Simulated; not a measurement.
`SC[O][SnH3]` + benzene → `[SnH3][c]1ccccc1` + `OCS`  (formal exchange of groups at the Sn–O bond)

Computed with an electronic-structure code on PBE0-D4/def2-TZVP structures; ΔE is electronic, products minus reactants. CCSD(T)/CBS is the MP2 limit (def2-TZVPP, def2-QZVPP) plus CCSD(T) − MP2 in def2-TZVPP, frozen cores. DFT in def2-TZVPP. B3LYP here is the variant with VWN-RPA as its local correlation; programs differ in this. Elements past krypton have def2 core potentials. For Sn outer-core shells are correlated without core-valence functions, which leaves a few kJ/mol of doubt a bond. Each species was taken in one conformer, which may not be the lowest.

```csv
level,ΔE (kJ/mol),difference from CCSD(T)/CBS
PBE-D4,59.3,2.0
r2SCAN-D4,65.7,8.4
PBE0-D4,55.8,-1.5
B3LYP-D4,62.6,5.3
ωB97X-V,61.1,3.8
ωB97M-V,59.2,1.9
B2PLYP,60.1,2.8
PBE,60.2,2.9
r2SCAN,66.4,9.1
PBE0,56.9,-0.4
B3LYP,63.9,6.6
HF/def2-TZVPP,64.4,7.1
MP2/def2-TZVPP,47.3,-10.0
SCS-MP2/def2-TZVPP,51.5,-5.8
CCSD/def2-TZVPP,51.3,-6.0
CCSD(T)/def2-TZVPP,50.9,-6.4
HF/def2-QZVPP,65.4,8.1
MP2/def2-QZVPP,51.4,-5.9
SCS-MP2/def2-QZVPP,55.1,-2.2
HF/CBS(def2),65.6,8.3
MP2/CBS(def2),53.8,-3.5
CCSD/CBS(def2),57.8,0.5
CCSD(T)/CBS,57.3,0
```

Largest T1 diagnostic among the species: 0.014.

In def2-TZVPP, CCSD(T) changes the Hartree–Fock value by −13.5 kJ/mol (the triples alone add −0.4 kJ/mol) and MP2 changes it by −17.1 kJ/mol. From PBE to PBE0 (25 % exact exchange), in def2-TZVPP and without D4, ΔE moves by −3.3 kJ/mol.

CCSD(T)/CBS has its own doubt, a few kJ/mol and more with outer-core shells, so smaller differences from it don't rank the levels.

Wall times of runs on species here (7 to 15 atoms): PBE-D4/def2-TZVPP single point (4 runs), 1.1 to 17 s each on 2 to 4 threads, plus one NVIDIA H100 GPU for one of the runs; PBE0-D4/def2-TZVP vibrational analysis (2 runs), 35 s to 2.9 min each on 2 threads, plus one NVIDIA H100 GPU for one of the runs. They ran on Arm Neoverse V1 or Intel Xeon Platinum 8488C (where recorded). Some hosts and some GPUs were shared, so the times are rough. The program was a development build.
